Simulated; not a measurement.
Species: the berkelium ion Bk22+. Configuration: [Xe] 4f14 5d7. All-electron calculation, scalar-relativistic Kohn-Sham, SCAN, spin-polarised, spherical densities, finite nucleus; open shells are filled with parallel spins first (spin-orbit coupling, left out, can overturn this in heavy ions); meta-GGA in the generalised Kohn-Sham scheme; Fermi nuclear charge, rms radius 5.82 fm (estimated from 0.836 A^(1/3) + 0.57 fm). Program: a radial shooting solver on a logarithmic mesh with Libxc functionals.

Radial electron density D(r) = 4 pi r^2 rho(r):

r (bohr),D(r) (e/bohr),spin D(r)
0.001717,54.74,-0.000344
0.001952,62.63,-0.000389
0.002236,71.76,-0.000438
0.002541,80.95,-0.000486
0.002911,91.17,-0.000536
0.003336,101.6,-0.000582
0.003791,111.2,-0.000619
0.004343,120.9,-0.000649
0.004976,129.4,-0.000664
0.005656,135.9,-0.000659
0.006479,140.6,-0.000627
0.007364,142.6,-0.000558
0.008437,142.1,-0.000419
0.009666,139.1,-0.000156
0.01099,134.6,0.000311
0.01259,129.4,0.00128
0.01431,125.5,0.00297
0.01639,124.5,0.00644
0.01878,128.3,0.0130
0.02134,137.1,0.0242
0.02445,151.4,0.0449
0.02801,168.3,0.0802
0.03184,182.9,0.133
0.03648,192.5,0.219
0.04146,192.9,0.334
0.0475,184.0,0.494
0.05441,169.4,0.686
0.06185,157.3,0.871
0.07085,153.4,1.02
0.08118,161.5,1.07
0.09226,175.9,0.953
0.1057,187.3,0.656
0.1201,184.5,0.292
0.1376,164.7,0.00487
0.1577,137.6,0.0668
0.1792,120.0,0.541
0.2053,118.8,1.34
0.2334,129.5,1.96
0.2674,137.8,1.99
0.3063,128.9,1.24
0.3482,105.0,0.293
0.3989,75.33,-0.0112
0.457,54.17,1.01
0.5194,44.78,3.01
0.595,40.37,5.20
0.6763,35.01,6.14
0.7748,25.62,5.48
0.8877,15.11,3.73
1.009,7.376,2.02
1.156,2.663,0.803
1.324,0.7179,0.233
1.505,0.1556,0.0533
1.724,0.02151,0.00767
1.96,0.002295,0.000835
2.245,0.0001349,0.0000494

D(r) has 4 maxima, at r = 0.00766, 0.0392, 0.110, 0.270 bohr, and minima at 0.0159, 0.0692, 0.193 bohr, inside which lie 1.83, 10.77, 30.09 electrons.

Time and hardware: the run behind this needed 0.27 s (wall time) on one thread (processor not recorded).
